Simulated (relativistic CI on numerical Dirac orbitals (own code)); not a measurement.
## The 78-electron sequence from Cf²⁰⁺ to Lr²⁵⁺

Method of calculation: Dirac-Coulomb-Breit CI, KLI orbitals optimised for each configuration, a model potential for QED, unscaled Slater integrals (own radial code, finite nucleus).

Configuration list (outside the closed core [Kr] 4d10 4f14 5s2): 5p6 5d10, 5p6 5d9 6s, 5p6 5d9 5f, 5p6 5d9 6p, 5p5 5d10 5f, 5p6 5d9 6d, 5p6 5d9 7s. Double excitations out of closed p, d and f shells are left out; levels of such configurations are missing from the list, as are those of other unlisted configurations, and high levels can miss mixing partners.

Energies above each ion's lowest level, in eV. Levels are followed by their leading LS label, which can pass from one level to another where the coupling changes.

| Ion | 5p6 5d10 1S_0 | 5p6 5d9 6s 3D_3 | 5p6 5d9 6s 1D_2 | 5p6 5d9 5f 3P°_0 | 5p6 5d9 5f 3P°_1 | 5p6 5d9 5f 3D°_2 | 5p6 5d9 5f 3H°_5 |
| --- | --- | --- | --- | --- | --- | --- | --- |
| Cf²⁰⁺ | 0 | 120.59 | 121.66 | 131.57 | 133.1 | 135.76 | 135.99 |
| Es²¹⁺ | 0 | 128.64 | 129.75 | 136.36 | 137.97 | 140.75 | 140.92 |
| Fm²²⁺ | 0 | 136.79 | 137.93 | 141.11 | 142.81 | 145.7 | 145.81 |
| Md²³⁺ | 0 | 145.02 | 146.19 | 145.83 | 147.62 | 150.61 | 150.66 |
| No²⁴⁺ | 0 | 153.31 | 154.51 | 150.53 | 152.4 | 155.49 | 155.49 |
| Lr²⁵⁺ | 0 | 161.66 | 162.89 | 155.19 | 157.15 | 160.33 | 160.28 |

The lowest level keeps the configuration 5p6 5d10 and J = 0 throughout.

Between Z = 100 and 103 the energy of 5p6 5d9 6s 3D_3 follows a local power law Z^5.7. For orientation: electrostatic splittings inside a shell grow about linearly with the screened charge, excitations that change n as its square, and fine structure as its fourth power; written in Z itself the exponents are larger, since the screened charge grows faster in proportion.

Time and hardware: 6 timed runs behind this took 1 to 1.5 s of wall time each (median 1.1 s), on one thread of AMD EPYC 7R43 (Zen 3). The hosts were shared, so the times are rough.
